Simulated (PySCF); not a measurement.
Al(SMe)3, C₃H₉AlS₃.
Bonds: Al1–S2, Al1–S7, Al1–S12, S2–C3, S7–C8, S12–C13. Hydrogens: H4, H5, H6 on C3; H9, H10, H11 on C8; H14, H15, H16 on C13.

Method: PBE0-D3(BJ)/def2-SVP geometry optimisation, gas phase in PySCF; density fitting, grid level 1; the optimiser is geomeTRIC in internal coordinates, started from a GFN2-xTB structure with every atom displaced at random (about 0.03 Å).

At the end of the run (lengths in Å): C8–H11 1.099, Al1–S7 2.176, C3–H4 1.099, Al1–S12 2.178, C13–H14 1.098, C13–H15 1.098, C3–H6 1.098, Al1–S2–C3 101.8°, S2–Al1–S7 119.9°, S7–Al1–S2–C3 -178°, S2–Al1–S7–C8 -1°, S2–Al1–S12–C13 180°, H4–C3–S2–Al1 -2°, H9–C8–S7–Al1 -117°.

Task: These geometries were met on the way; a selection of coordinates is given. Order them by energy above the end point, lowest first.
A. C8–H11 1.010, Al1–S7 2.253, C3–H4 1.035, Al1–S12 2.126, C13–H14 1.149, C13–H15 1.057, C3–H6 1.059, Al1–S2–C3 98.3°, S2–Al1–S7 116.7°, S7–Al1–S2–C3 -177°, S2–Al1–S7–C8 -4°, S2–Al1–S12–C13 -174°, H4–C3–S2–Al1 -8°, H9–C8–S7–Al1 -122°
B. C8–H11 1.100, Al1–S7 2.176, C3–H4 1.101, Al1–S12 2.173, C13–H14 1.097, C13–H15 1.098, C3–H6 1.099, Al1–S2–C3 101.4°, S2–Al1–S7 119.6°, S7–Al1–S2–C3 -178°, S2–Al1–S7–C8 -1°, S2–Al1–S12–C13 -179°, H4–C3–S2–Al1 -2°, H9–C8–S7–Al1 -118°
C. C8–H11 1.095, Al1–S7 2.196, C3–H4 1.098, Al1–S12 2.160, C13–H14 1.099, C13–H15 1.096, C3–H6 1.097, Al1–S2–C3 100.6°, S2–Al1–S7 118.9°, S7–Al1–S2–C3 -178°, S2–Al1–S7–C8 -1°, S2–Al1–S12–C13 -178°, H4–C3–S2–Al1 -3°, H9–C8–S7–Al1 -119°

Result: B (0.002 eV), C (0.036 eV), A (0.637 eV).

```tsv
step	E above end (eV)	rms distance from the end, all atoms (Å)	largest force (eV/Å)	rms shift of all bonds from the end (Å)
2	0.002	0.017	0.172	0.003
1	0.036	0.031	0.653	0.010
0	0.637	0.064	5.194	0.046
```

Rows stand in the order of the answer.

Cost: the PBE0-D3(BJ)/def2-SVP geometry optimisation behind this (16 atoms in its input) took 65 s of wall time on one thread of Arm Neoverse V1, with a peak memory of 0.63 GiB. The host was shared with other jobs.
